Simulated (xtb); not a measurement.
C$_{3}$H$_{8}$NO (SMILES CN(C)C=[OH+]), charge +1, singlet, geometry from GFN2-xTB. Toluene was requested as an ALPB solvent, but xtb reports a solvation free energy of zero in this GFN0-xTB run, so the total energy shouldn't be read as that of a solvated cation.

xtb was given this input:
```
$ xtb mol.xyz --gfn 0 --chrg 1 --alpb toluene --json

# file mol.xyz
13

C     -0.73167972    -1.14649548     0.58147152
N     -0.32749045     0.16294619     0.12467996
C     -1.27175011     1.22630015     0.36089755
C      0.80219514     0.36526470    -0.45731035
O      1.63846582    -0.60936410    -0.66156684
H     -0.93219996    -1.11495839     1.65241951
H      0.04658152    -1.87864371     0.38168376
H     -1.64787047    -1.44599768     0.07212058
H     -0.90275906     2.17745703    -0.01518407
H     -1.46261890     1.31766064     1.43103265
H     -2.21775428     0.99337170    -0.12983891
H      1.04430255     1.37695391    -0.77701860
H      2.46443317    -0.36197009    -1.10579244
```

**Question.** What is the computed HOMO-LUMO gap (GFN0-xTB with ALPB(toluene) (xtb))?

**Answer.** 4.56 eV

**Question.** Give the partial charges in atom order at the level GFN0-xTB with ALPB(toluene).

**Answer.** C1 0.00, N2 -0.62, C3 -0.05, C4 0.52, O5 -0.54, H6 0.19, H7 0.23, H8 0.19, H9 0.19, H10 0.20, H11 0.20, H12 0.10, H13 0.40

**Question.** What total energy does GFN0-xTB with ALPB(toluene) give?

**Answer.** -15.3996 Eh
